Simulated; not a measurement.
**1,2-elimination**

Start structure (Si2H5ClO, singlet), relaxed at PBE0-D4/def2-TZVP:

Si1  (-0.157, -0.382, -0.906)
Cl2  (1.190, 0.587, -2.139)
O3  (-1.683, 0.148, -1.191)
H4  (-1.880, 1.072, -1.030)
H5  (-0.165, -1.809, -1.293)
Si6  (0.559, 0.023, 1.287)
H7  (0.459, 1.482, 1.563)
H8  (1.972, -0.410, 1.448)
H9  (-0.294, -0.711, 2.260)
(Å)

The step: Si₂H₅ClO ([OH][SiH]([SiH3])[Cl]) → Si₂H₄O ([O][SiH][SiH3]) + HCl; bonds formed: Cl2–H4; bonds broken: Si1–Cl2, O3–H4. Computed with an electronic-structure code (basis: def2-TZVPP and def2-QZVPP); correlated methods freeze the cores. Extrapolation: Hartree–Fock as exp(−7.88 √X), correlation as X^−2.97. Energies below are by CCSD(T) at an estimated basis limit (MP2 extrapolated from triple and quadruple zeta, plus CCSD(T) − MP2 in triple zeta).

**Question.** What are the electronic barrier and the energy of the step, from the start structure to the end structure? (To be estimated.)

**Answer.** Computed: Barrier 61.55 kcal/mol; step energy 59.66 kcal/mol (uphill); reverse barrier, their difference, 1.89 kcal/mol. Barrier and step energy count from the start structure, the reverse barrier from the end structure.

The saddle point: One imaginary mode of 271i cm⁻¹.
| pair | start (Å) | saddle (Å) | end (Å) |
| --- | --- | --- | --- |
| Cl2–H4 | 3.30 | 1.51 | 1.36 |
| Si1–Cl2 | 2.07 | 3.26 | 3.52 |
| O3–H4 | 0.96 | 1.26 | 1.53 |

Zero-point energy (harmonic, PBE0-D4): ZPE is 31.14 kcal/mol at the start and 27.38 kcal/mol at the saddle, so the barrier goes from 61.55 to 57.79 kcal/mol.

First-order rate constant out of the start structure at 898 K by transition-state theory, with harmonic vibrational free energies alone and no tunnelling: ΔA‡ = 60.04 kcal/mol, so k = (kB T/h) exp(−ΔA‡/kB T) ≈ 10^-1 s⁻¹ (an order of magnitude at best: rotation, the number of equivalent paths and anharmonicity are left out).

T1 diagnostic: at most 0.020.

Labels in which every atom is bracketed show which atoms are joined, not bond orders.

For scale, one of the runs: CCSD(T)/def2-TZVPP, 227 basis functions, launched by `dft run in.yaml --threads 4 --pin off --events-out ev --progress --plain --max-ram 9574MiB`. Hardware: 4 CPU threads of an Intel Xeon, shared host. Wall time 96 s; peak host memory 3.4 GiB.
